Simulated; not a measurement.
**Molecular dynamics of MgH$_{16}$Cl$_{2}$O$_{8}$**

Input file:

```yaml
accuracy: low
crystal:
  lattice:
    - [7.35453, 0.0, 0.0]
    - [0.0, 7.35453, 0.0]
    - [0.0, 0.0, 7.35453]
  atoms:
    - { symbol: O, position: [0.34998049, 0.25007329, 0.14613431] }
    - { symbol: H, position: [0.41350864, 0.23571911, 0.02850626] }
    - { symbol: H, position: [0.26917295, 0.14213984, 0.16011993] }
    - { symbol: O, position: [0.35878889, 0.13504336, 0.51587745] }
    - { symbol: H, position: [0.31160597, 0.03050168, 0.44599212] }
    - { symbol: H, position: [0.28820391, 0.12240448, 0.6303329] }
    - { symbol: O, position: [-0.02189558, 0.57803685, 0.14338228] }
    - { symbol: H, position: [0.07547633, 0.51958913, 0.21106748] }
    - { symbol: H, position: [-0.01154282, 0.5163245, 0.02480197] }
    - { symbol: O, position: [0.18071835, 0.92827277, 0.24638699] }
    - { symbol: H, position: [0.05850312, 0.93049598, 0.3004554] }
    - { symbol: H, position: [0.16616387, 0.84602548, 0.14240054] }
    - { symbol: O, position: [0.62872927, 0.2109218, 0.91105278] }
    - { symbol: H, position: [0.69086353, 0.27833826, 0.81433341] }
    - { symbol: H, position: [0.71893722, 0.11662671, 0.94265334] }
    - { symbol: O, position: [0.45711198, 0.6224248, 0.7248909] }
    - { symbol: H, position: [0.51876761, 0.72408249, 0.78286296] }
    - { symbol: H, position: [0.32806572, 0.65337679, 0.73621385] }
    - { symbol: O, position: [0.60547187, 0.50134285, 0.41376626] }
    - { symbol: H, position: [0.67913907, 0.58911496, 0.3464915] }
    - { symbol: H, position: [0.54961498, 0.56616901, 0.51998629] }
    - { symbol: O, position: [0.06334525, 0.36210635, 0.83606757] }
    - { symbol: H, position: [0.04232805, 0.37737805, 0.70620666] }
    - { symbol: H, position: [0.07299058, 0.22474484, 0.84305043] }
    - { symbol: Mg, position: [0.53881143, 0.24536164, 0.34588622] }
    - { symbol: Cl, position: [0.73579856, 1.00697061, 0.2911061] }
    - { symbol: Cl, position: [0.08677776, 0.95085746, 0.7591439] }
basis:
  ecutwfc: 420.0
kpoints:
  mp_grid: { grid: [1, 1, 1] }
hamiltonian:
  xc: pbe
  dispersion: d3bj
scf:
  occupations: { method: fermi_dirac, width: 0.02 }
  lower_state_search: "off"
md:
  timestep: 0.5
  n_steps: 300
  ensemble: nvt_langevin
  temperature: 500.0
  initial_velocities: maxwell_boltzmann
  seed: 204720
  friction: 0.02
```

Command:

```bash
$ dft run input.yaml --threads 1 --pin off --max-ram 3072MiB --backend cpu --events-out ev --progress --plain --runs-dir out
```

It starts from a partly relaxed structure (largest force component 0.76 eV/Å).

Output, in part (step lines):

```
md step     0: t =     0.00 fs  T =   481.5 K  F+E_penalty+E_count = -8885.58240669 eV  E_kin = 1.680380 eV  (9 SCF iters)
md step     1: t =     0.50 fs  T =   484.2 K  F+E_penalty+E_count = -8885.55191931 eV  E_kin = 1.689859 eV  (8 SCF iters)
md step     2: t =     1.00 fs  T =   478.9 K  F+E_penalty+E_count = -8885.44917895 eV  E_kin = 1.671544 eV  (8 SCF iters)
md step     3: t =     1.50 fs  T =   459.7 K  F+E_penalty+E_count = -8885.30271359 eV  E_kin = 1.604354 eV  (7 SCF iters)
md step     4: t =     2.00 fs  T =   453.4 K  F+E_penalty+E_count = -8885.16649219 eV  E_kin = 1.582446 eV  (7 SCF iters)
md step     5: t =     2.50 fs  T =   426.0 K  F+E_penalty+E_count = -8885.08743922 eV  E_kin = 1.486677 eV  (6 SCF iters)
md step     6: t =     3.00 fs  T =   420.8 K  F+E_penalty+E_count = -8885.07705962 eV  E_kin = 1.468593 eV  (6 SCF iters)
md step     7: t =     3.50 fs  T =   429.6 K  F+E_penalty+E_count = -8885.11615349 eV  E_kin = 1.499280 eV  (6 SCF iters)
[... lines left out ...]
md step   300: t =   150.00 fs  T =   571.7 K  F+E_penalty+E_count = -8884.91358327 eV  E_kin = 1.995324 eV  (8 SCF iters)
```

The steps, from the saved trajectory:

| time (fs) | T (K) | potential energy less start (eV) |
| --- | --- | --- |
| 0.0 | 481 | 0.000 |
| 5.0 | 444 | 0.418 |
| 10.0 | 540 | 0.420 |
| 15.0 | 386 | 1.019 |
| 20.0 | 418 | 0.758 |
| 25.0 | 384 | 0.927 |
| 30.0 | 525 | 0.747 |
| 35.0 | 464 | 0.824 |
| 40.0 | 528 | 0.685 |
| 45.0 | 492 | 0.996 |
| 50.0 | 485 | 0.837 |
| 55.0 | 445 | 0.990 |
| 60.0 | 610 | 0.564 |
| 65.0 | 612 | 0.504 |
| 70.0 | 549 | 0.453 |
| 75.0 | 527 | 0.438 |
| 80.0 | 501 | 0.442 |
| 85.0 | 562 | 0.380 |
| 90.0 | 479 | 0.597 |
| 95.0 | 487 | 0.619 |
| 100.0 | 597 | 0.616 |
| 105.0 | 702 | 0.500 |
| 110.0 | 650 | 0.619 |
| 115.0 | 549 | 0.756 |
| 120.0 | 500 | 0.780 |
| 125.0 | 502 | 0.650 |
| 130.0 | 563 | 0.521 |
| 135.0 | 558 | 0.431 |
| 140.0 | 559 | 0.630 |
| 145.0 | 478 | 0.820 |
| 150.0 | 572 | 0.669 |

All steps were run. A run of 0.15 ps of so small a system gives no equilibrium averages. Limits of this set-up: coarse k mesh, low accuracy level.

Mean squared displacements from the first frame to the last, about the centre of mass: O 0.73 Å², H 1.26 Å², Mg 0.41 Å², Cl 0.31 Å².

Last frame:

```xyz
27
Lattice="7.3545 0.0000 0.0000 0.0000 7.3545 0.0000 0.0000 0.0000 7.3545" Properties=species:S:1:pos:R:3
O 2.240 1.738 1.507
H 2.820 1.676 0.698
H 1.614 0.990 1.401
O 3.181 0.325 4.644
H 2.376 -0.192 5.123
H 3.646 0.748 5.380
O -0.139 3.388 1.458
H 0.887 3.354 1.405
H -0.513 3.936 0.789
O 0.891 6.795 1.619
H 0.077 6.711 2.107
H 0.679 6.412 0.745
O 4.453 1.508 6.733
H 5.083 2.138 6.364
H 4.926 1.261 7.569
O 4.529 4.726 4.811
H 5.347 5.213 4.923
H 3.837 5.407 4.955
O 4.516 2.898 2.942
H 5.527 2.968 2.720
H 4.391 3.705 3.608
O -0.633 2.584 5.770
H -0.503 3.483 5.297
H 0.251 2.159 5.613
Mg 3.493 1.283 2.970
Cl 5.329 7.501 1.618
Cl 0.932 6.513 5.755
```

Run time: 11 min on 1 thread of Arm Neoverse V1 (shared host), peak memory 0.43 GiB.
